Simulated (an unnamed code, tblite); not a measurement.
Cost and result up the ladder for `c1ccc(-c2ccc(-c3ccc(-c4ccc(-c5ccc(-c6ccc(-c7ccc(-c8ccc(-c9ccc(-c%10ccccc%10)cc9)cc8)cc7)cc6)cc5)cc4)cc3)cc2)cc1` (102 atoms). Total charge 0; singlet. Geometry: r2SCAN-D4/def2-SVP.

The unnamed code on 11 threads of AMD EPYC 7R13 on a shared host and a whole NVIDIA H100 80GB HBM3; xTB runs through tblite. Times are rough, summed over both states, and most runs start from the orbitals of an earlier one. PBE0-D4/def2-TZVP serves as the yardstick here, not as an exact answer. The other state is a doublet.

The xTB rows come from tblite. Single mean-field runs in def2-TZVP are fitted with def2-universal-jkfit.

Raw xTB energies of ions are shifted by several eV.

```csv
level,functions,wall time,vertical IE (eV),difference from PBE0-D4/def2-TZVP (eV)
GFN2-xTB,282,-,10.91,4.31
GFN1-xTB,324,-,11.92,5.32
PBE-D4/def2-TZVP (with forces),2112,33 s,6.13,-0.47
PBE0-D4/def2-TZVP (with forces),2112,55 s,6.60,0.00
```
